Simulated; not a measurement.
Species: Ni IV. Configuration: [Ar] 3d7. Calculated with a radial shooting solver on a logarithmic mesh with Libxc functionals: non-relativistic Kohn-Sham, SCAN, spin-polarised, spherical densities, point nucleus; open shells are filled with parallel spins first; meta-GGA in the generalised Kohn-Sham scheme.

Normalised radial functions P(r) = r R(r), r in bohr:

```
   r/bohr * 3s down, o 3p up (the largest magnitude, 1.24, reaches the edge; | marks zero, & curves that meet)
 0.001787                             o*
 0.002562                             o *
 0.003672                             o *
 0.005263                             o  *
 0.007543                             o   *
  0.01081                             |o    *
   0.0155                             |o     *
  0.02221                             | o     *
  0.03184                             |  o    *
  0.04563                             |     &
  0.06541                             | *      o
    0.093                       *     |            o
   0.1333                *            |             o
   0.1911               *             |          o
   0.2739                        *    o
   0.3925              o              |            *
   0.5626   o                         |                          *
   0.8064    o                        |                        *
    1.156              o              |             *
    1.657                        o    |   *
    2.375                            o|*
    3.404                             &
```

3s down: eigenvalue -148.73 eV, 2 radial nodes at r = 0.0718, 0.304 bohr, <r> = 0.746 bohr, 90 % of the charge inside 1.11 bohr. 3p up: eigenvalue -114.30 eV, 1 radial node at r = 0.274 bohr, <r> = 0.770 bohr, 90 % of the charge inside 1.18 bohr.

The calculation behind this took 0.11 s (wall time) on one thread (processor not recorded).
